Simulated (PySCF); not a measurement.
Md⁸⁴⁺: ionisation energy

Md⁸⁴⁺ [Ne] 3s2 3p5 [3p1/2^2 3p3/2^3, M_J = 3/2] → Md⁸⁵⁺ [Ne] 3s2 3p4 [3p1/2^2 3p3/2^2, M_J = 2], as a difference of total energies. All numbers are calculated (PySCF 2.14, the two-component X2C-1e Hamiltonian, in an uncontracted even-tempered set (17 s from 36 bohr⁻², ratio 2.4; 15 p from 47 bohr⁻², ratio 2.4; 4 d from 160 bohr⁻², ratio 2.6; 4 f from 240 bohr⁻², ratio 2.6)). Correlated levels: 1s2 frozen; the 50 highest virtual spinors dropped. "Screened" scales the spin-orbit matrix elements by Boettger's factors to mimic the two-electron term; Breit and QED terms are absent.

```
                    method  ionisation energy (eV)
           GHF (spin-free)                 12744.4
          GMP2 (spin-free)                 12745.9
 GHF (screened spin-orbit)                 12321.2
GMP2 (screened spin-orbit)                 12322.6
```

Breit and QED terms and the two-electron picture change are absent.

The spin-free rows relax to the high-spin LS determinant and lack the spin-orbit shift.

The labels give the starting determinants; with spin-orbit coupling the two ends relaxed to ⟨J²⟩ = 3.75, ⟨L²⟩ = 2.20, ⟨S²⟩ = 0.95 and ⟨J²⟩ = 6.00, ⟨L²⟩ = 3.47, ⟨S²⟩ = 1.50.

For comparison: 12310 ± 200 eV (theoretical estimate listed by NIST; NIST Atomic Spectra Database, ionization energies).
